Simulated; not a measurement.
Reactions of C2H7NSi2 (`NC1=C[SiH]1[SiH3]`).

Gas-phase electronic energies from the program, PBE0-D4/def2-TZVP geometries. CBS: MP2 limit from def2 TZ/QZ plus the TZ coupled-cluster correction, frozen cores. Double bonds are as drawn, so ΔE can hold a change between cis and trans. DFT in def2-TZVPP. def2 core potentials past Kr. For Cd, Ge, Mg outer-core shells are correlated without core-valence functions, which leaves a few kJ/mol of doubt a bond. Scalar relativity is left out up to krypton. Each species was taken in one conformer, which may not be the lowest.

| reaction | MP2/CBS(def2) (kJ/mol) | r2SCAN-D4 (kJ/mol) | PBE-D4 (kJ/mol) | CCSD(T)/CBS(def2) (kJ/mol) |
| --- | --- | --- | --- | --- |
| `NC1=C[SiH]1[SiH3]` + `[OH][Cd][F]` → `[F][Cd][O][SiH3]` + `NC1=C[SiH2]1` | -105 | -92 | -70 | -99 |
| `NC1=C[SiH]1[SiH3]` + `[OH][Mg][O][SiH3]` → `[SiH3][O][Mg][O][SiH3]` + `NC1=C[SiH2]1` | -125 | -110 | -89 | -120 |
| `NC1=C[SiH]1[SiH3]` + `N=C(O)CO` → `OC/C(O)=N\[SiH3]` + `NC1=C[SiH2]1` | -53 | -42 | -29 | -44 |
| `NC1=C[SiH]1[SiH3]` + `[NH2][GeH3]` → `[SiH3][NH][GeH3]` + `NC1=C[SiH2]1` | -58 | -42 | -29 | -51 |
| `NC1=C[SiH]1[SiH3]` + `CSBO` → `CSBO[SiH3]` + `NC1=C[SiH2]1` | -91 | -77 | -58 | -85 |
| `NC1=C[SiH]1[SiH3]` + `CC(=N)O` → `C/C(O)=N\[SiH3]` + `NC1=C[SiH2]1` | -48 | -37 | -25 | -40 |

Largest T1 diagnostic: 0.017, for `[OH][Cd][F]`.

Wall times of runs on species here (4 to 13 atoms): PBE-D4/def2-TZVPP single point (14 runs), 1.2 to 7 s each on 2 to 4 threads, plus one NVIDIA H100 GPU for one of the runs; PBE0-D4/def2-TZVP vibrational analysis (10 runs), 22 s to 2.8 min each on 2 to 4 threads. They ran on various AMD EPYC and Arm Neoverse processors (where recorded). Some hosts and some GPUs were shared, so the times are rough. The program was a development build.
